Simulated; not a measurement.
HClFGaO (SMILES [OH][Ga]([F])[Cl]), singlet, geometry from GFN2-xTB (such geometries of metal compounds can be far from the true shape).

Input for the program:
Input:
```yaml
crystal:
  periodic: [false, false, false]
  atoms:
    - {symbol: Ga, position_ang: [0.04115177, -0.20647953, 0.12911652]}
    - {symbol: F, position_ang: [-1.25848463, -1.40073536, 0.20520878]}
    - {symbol: Cl, position_ang: [-0.16447060, 1.56060113, -0.91195305]}
    - {symbol: O, position_ang: [1.43507699, -0.74075535, 1.02477718]}
    - {symbol: H, position_ang: [1.36604110, -1.59669267, 1.45549337]}
basis:
  gaussian:
    orbitals: STO-3G
magnetization: {spin_polarized: false}
correlation: {method: sc_nevpt2, electrons: all, active_space: {window: {electrons: 4, orbitals: 4}}}
```

**Question.** What is the computed number of basis functions (SC-NEVPT2/STO-3G, CASSCF(4,4))?

**Answer.** 38

**Question.** Predict the total energy from SC-NEVPT2/STO-3G, CASSCF(4,4).

**Answer.** -2528.1290 Eh
